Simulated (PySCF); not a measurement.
## A series of derivatives of CC1OCC(=O)[SiH2]1

Parent skeleton `[CH3:1][CH:2]1[O:3][CH2:4][C:5](=[O:6])[SiH2:7]1`; one hydrogen on atom 1 is replaced by X. Hydrogens on one atom are averaged.

Single conformer, no relativistic terms, no solvent model. Shielding tensors at PBE0/pcSseg-1 (GIAO); GFN2-xTB geometry; PySCF.

Scale: 13C and 29Si and 1H vs TMS; H2O for 17O (reference shieldings calculated alike).

Known members:
```json
{"X": "CH2CN", "C1": "35.2", "C2": "73.7", "O3": "46.8", "C4": "84.9", "C5": "254.5", "O6": "858.1", "Si7": "-76.9", "H(C1)": "2.11", "H(C2)": "4.46"}
{"X": "SH", "C1": "33.3", "C2": "80.1", "O3": "50.1", "C4": "85.0", "C5": "256.1", "O6": "858.4", "Si7": "-88.9", "H(C1)": "3.10", "H(C2)": "4.43"}
```

Four more derivatives gave (δ, ppm):
```
compound    C1    C2    O3    C4     C5     O6     Si7  H(C1)  H(C2)
       1  69.7  81.7  42.9  84.7  254.2  853.8   -84.2   4.29   4.36
       2  56.8  79.4  44.9  78.3  256.0  866.4   -73.0   3.32   4.63
       3  70.5  77.7  53.6  77.9  258.8  822.6   -84.7   4.18   4.94
       4  44.8  64.4  35.0  82.0  268.4  828.9  -103.0   3.28   3.90
```

**Question.** Their substituents are C(S)CH3, CH=NH, N=CH2, OH. Which is which?

**Answer.** 1: X = OH (O=C1CO[C@H](CO)[SiH2]1); 2: X = C(S)CH3 (CC(=S)C[C@H]1OCC(=O)[SiH2]1); 3: X = N=CH2 (C=NC[C@H]1OCC(=O)[SiH2]1); 4: X = CH=NH ([H]/N=C/C[C@H]1OCC(=O)[SiH2]1).

Unscaled 17O shifts of doubly bonded oxygen tend to come out too high, by tens of ppm or more. Experimental scales use liquid or dissolved standards, which lie at an offset from isolated H2O (liquid H2O: subtract about 36 ppm).

Cost: 6 timed runs behind this (PBE0/pcSseg-1 NMR shielding; inputs of 16 to 20 atoms) needed 29 s to 2.3 min of wall time each (median 89 s), on one thread of Arm Neoverse N1 or Arm Neoverse V2. The hosts were shared, so the times are rough.
